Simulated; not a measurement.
Values are calculated unless marked as measured or tabulated.
Th3+, configuration [Rn] 5f1 (the NIST ground configuration).

Level of theory: non-relativistic Kohn-Sham, LB94 model potential, spin-polarised, spherical densities, point nucleus; open shells are filled with parallel spins first (spin-orbit coupling, left out, can overturn this in heavy ions); relativity is left out, which matters for an element this heavy (a radial shooting solver on a logarithmic mesh with Libxc functionals).

Energy parts (hartree):
part                   energy
kinetic            24404.8004
electron-nucleus  -57794.7268
Hartree             9447.3354
(The LB94 potential has no energy functional, so no total or exchange-correlation energy is given.)

Orbitals (lengths in bohr, moments of r in powers of bohr; <r^-3> diverges for s and p1/2):
orbital  occ.  eigenvalue (hartree)   <1/r>      <r>  <r^-3>
1s down     1             -3535.760   89.48  0.01679       -
1s up       1             -3535.760   89.48  0.01679       -
2s down     1             -611.5149   21.20  0.07032       -
2s up       1             -611.5147   21.20  0.07032       -
2p down     3             -591.4588   21.26  0.05930   26370
2p up       3             -591.4586   21.26  0.05930   26370
3s up       1             -153.8013   8.328   0.1754       -
3s down     1             -153.7996   8.328   0.1754       -
3p up       3             -143.9650   8.297   0.1664    5936
3p down     3             -143.9635   8.297   0.1664    5936
3d up       5             -125.5215   8.247   0.1443    1078
3d down     5             -125.5208   8.247   0.1443    1078
4s up       1             -39.04335   3.736   0.3768       -
4s down     1             -39.04187   3.736   0.3768       -
4p up       3             -34.53347   3.662   0.3766    1498
4p down     3             -34.53197   3.662   0.3766    1497
4d up       5             -26.12718   3.513   0.3738   249.2
4d down     5             -26.12552   3.513   0.3738   249.2
4f up       7             -14.52977   3.273   0.3628   63.26
4f down     7             -14.52771   3.272   0.3628   63.25
5s up       1              -9.20553   1.720   0.7853       -
5s down     1              -9.20515   1.721   0.7850       -
5p up       3              -7.50115   1.630   0.8216   348.8
5p down     3              -7.49983   1.631   0.8212   349.4
5d up       5              -4.54865   1.426   0.9217   47.39
5d down     5              -4.54456   1.428   0.9206   47.54
6s up       1              -2.25442  0.7518    1.725       -
6s down     1              -2.23663  0.7510    1.728       -
6p up       3              -1.76648  0.6670    1.928   61.04
6p down     3              -1.75021  0.6649    1.933   60.59
5f up       1              -1.32010  0.9591    1.364   5.771
5f down     0              -1.30811  0.9619    1.362   5.821

The highest occupied level is 5f up at -35.922 eV. The density falls to 0.001 e/bohr^3 at r = 3.73 bohr. For comparison, the ionisation energy in NIST's Atomic Spectra Database is 28.65 eV (measured). In exact Kohn-Sham theory the highest level is minus the ionisation energy, but local and semilocal functionals leave it too shallow, through self-interaction and a potential that decays too fast; potentials with the right tail come closer. Summed over all electrons, <r^2> = 55.00 bohr^2, which gives a Langevin (diamagnetic) susceptibility term of -43.6 x 10^-6 cm^3/mol. The spin density at the nucleus is -0.1080 e/bohr^3 (1s -0.0006, 2s 0.0098, 3s -0.1627, 4s 0.2887, 5s -0.4067, 6s 0.1635).

Run time: the calculation behind this took 0.26 s of wall time on one thread (processor not recorded).
